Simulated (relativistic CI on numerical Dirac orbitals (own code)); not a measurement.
# Line list: Electric-dipole lines, Lv56+

Calculated at this level of theory: Dirac-Coulomb-Breit CI, separate exchange-only KLI orbitals for each configuration, QED by a radiative potential, unscaled Slater integrals (own radial code, finite nucleus).

CI space (outside the closed core [Ar] 3d10 4s2): 4p⁶4d¹⁰4f¹⁴, 4p⁶4d¹⁰4f¹³5s, 4p⁶4d¹⁰4f¹²5s², 4p⁶4d¹⁰4f¹³5p, 4p⁶4d¹⁰4f¹²5s5p, 4p⁶4d⁹4f¹⁴5s, 4p⁶4d⁹4f¹³5s², 4p⁶4d¹⁰4f¹³5d, 4p⁶4d¹⁰4f¹²5s5d, 4p⁶4d¹⁰4f¹²5p², 4p⁶4d⁹4f¹³5s5p, 4p⁶4d⁹4f¹⁴5p, 4p⁶4d¹⁰4f¹³5f, 4p⁶4d¹⁰4f¹²5p5d, 4p⁶4d⁸4f¹⁴5s², 4p⁶4d¹⁰4f¹³6s, 4p⁶4d¹⁰4f¹³5g, 4p⁶4d⁹4f¹³5s5d, 4p⁶4d⁹4f¹³5p², 4p⁵4d¹⁰4f¹³5s², 4p⁶4d¹⁰4f¹²5d², 4p⁶4d⁹4f¹⁴5d, 4p⁶4d¹⁰4f¹³6p, 4p⁶4d⁸4f¹⁴5s5p, 4p⁵4d¹⁰4f¹⁴5s, 4p⁶4d⁹4f¹³5p5d, 4p⁶4d¹⁰4f¹³6d, 4p⁵4d¹⁰4f¹³5s5p, 4p⁶4d⁹4f¹⁴5f, 4p⁶4d⁸4f¹⁴5s5d, 4p⁶4d¹⁰4f¹³6f, 4p⁶4d⁸4f¹⁴5p², 4p⁵4d⁹4f¹⁴5s², 4p⁶4d⁹4f¹³5d², 4p⁶4d⁹4f¹⁴6s, 4p⁶4d¹⁰4f¹³7s. Levels of other configurations are missing.

| λ vac (Å) | Lower | Upper | A (s⁻¹) | log gf | S velocity/length |
| --- | --- | --- | --- | --- | --- |
| 21.303 | 4p⁶4d¹⁰4f¹²5s5p ⁵G°6 [30] | 4p⁶4d⁹4f¹³5s5p ⁵F5 [363] | 1.58e+13 | 1.07 | 0.92 |
| 21.477 | 4p⁶4d¹⁰4f¹²5s² ³H6 [10] | 4p⁶4d⁹4f¹³5s² ³G°5 [225] | 1.17e+13 | 0.95 | 0.90 |
| 21.690 | 4p⁶4d¹⁰4f¹³5p ³D3 [6] | 4p⁶4d⁹4f¹⁴5p ³P°2 [86] | 1.19e+13 | 0.62 | 0.94 |
| 21.876 | 4p⁶4d¹⁰4f¹³5s ³F°4 [2] | 4p⁶4d⁹4f¹⁴5s ³D3 [32] | 5.97e+12 | 0.48 | 0.93 |
| 22.430 | 4p⁶4d¹⁰4f¹²5s5p ³I°7 [34] | 4p⁶4d¹⁰4f¹²5s5d ³K8 [334] | 1.03e+13 | 1.12 | 1.07 |
| 22.677 | 4p⁶4d¹⁰4f¹³5p ³G3 [8] | 4p⁶4d¹⁰4f¹³5d ³H°4 [90] | 8.65e+12 | 0.78 | 1.02 |
| 22.695 | 4p⁶4d¹⁰4f¹³5p ³G4 [7] | 4p⁶4d¹⁰4f¹³5d ³H°5 [78] | 8.63e+12 | 0.87 | 1.02 |
| 24.888 | 4p⁶4d¹⁰4f¹²5s² ¹I6 [22] | 4p⁶4d¹⁰4f¹²5s5p ¹I°6 [210] | 6.99e+12 | 0.93 | 1.00 |
| 25.087 | 4p⁶4d¹⁰4f¹²5s² ³H6 [10] | 4p⁶4d¹⁰4f¹²5s5p ³H°6 [140] | 7.49e+12 | 0.96 | 1.00 |
| 25.116 | 4p⁶4d¹⁰4f¹²5s² ³F4 [11] | 4p⁶4d¹⁰4f¹²5s5p ³G°5 [141] | 7.23e+12 | 0.88 | 1.04 |
| 25.182 | 4p⁶4d¹⁰4f¹²5s² ¹G4 [19] | 4p⁶4d¹⁰4f¹²5s5p ³G°5 [191] | 6.94e+12 | 0.86 | 1.04 |
| 25.203 | 4p⁶4d¹⁰4f¹²5s² ³H5 [18] | 4p⁶4d¹⁰4f¹²5s5p ³I°6 [184] | 7.89e+12 | 0.99 | 1.05 |
| 25.204 | 4p⁶4d¹⁰4f¹²5s² ¹I6 [22] | 4p⁶4d¹⁰4f¹²5s5p ¹K°7 [205] | 7.69e+12 | 1.04 | 1.06 |
| 25.215 | 4p⁶4d¹⁰4f¹²5s² ³H6 [10] | 4p⁶4d¹⁰4f¹²5s5p ³I°7 [135] | 8.14e+12 | 1.07 | 1.05 |
| 25.292 | 4p⁶4d¹⁰4f¹³5s ³F°4 [2] | 4p⁶4d¹⁰4f¹³5p ³F4 [17] | 3.57e+12 | 0.49 | 0.98 |
| 25.363 | 4p⁶4d¹⁰4f¹²5s² ³H6 [10] | 4p⁶4d¹⁰4f¹²5s5p ³G°5 [131] | 4.65e+12 | 0.69 | 0.96 |
| 25.517 | 4p⁶4d¹⁰4f¹³5s ¹F°3 [3] | 4p⁶4d¹⁰4f¹³5p ¹F3 [16] | 4.33e+12 | 0.47 | 0.98 |
| 25.547 | 4p⁶4d¹⁰4f¹³5s ³F°4 [2] | 4p⁶4d¹⁰4f¹³5p ³G5 [15] | 5.90e+12 | 0.80 | 1.01 |
| 25.550 | 4p⁶4d¹⁰4f¹³5s ³F°3 [5] | 4p⁶4d¹⁰4f¹³5p ³G4 [25] | 5.90e+12 | 0.72 | 1.01 |
| 50.888 | 4p⁶4d¹⁰4f¹³5p ³G5 [15] | 4p⁶4d¹⁰4f¹³5d ³H°6 [97] | 1.22e+12 | 0.79 | 1.03 |

Terms are leading LS components. Brackets give the number of a level in order of energy, since labels repeat. The list gives strong lines, with weight on those to low levels, among the lowest 400 of 4992 levels, so that lines to higher ones, which can be the strongest, are missing. Levels whose partners in the same complex of configurations lie outside the list can be far off, and so can their lines. Rates are taken at the computed energies, electric ones in the length gauge. A velocity-to-length ratio far from 1 marks an uncertain rate.

At this charge energies of transitions that change n are usually good to better than 1 %, and those within a shell (Δn = 0) to a few per cent.

LS names give the leading component of a level, which can be under half, so a name can repeat, a term be missing and a line seem to break the LS rules.

Run time: the calculation behind this took 8.2 s on one thread (processor not recorded).
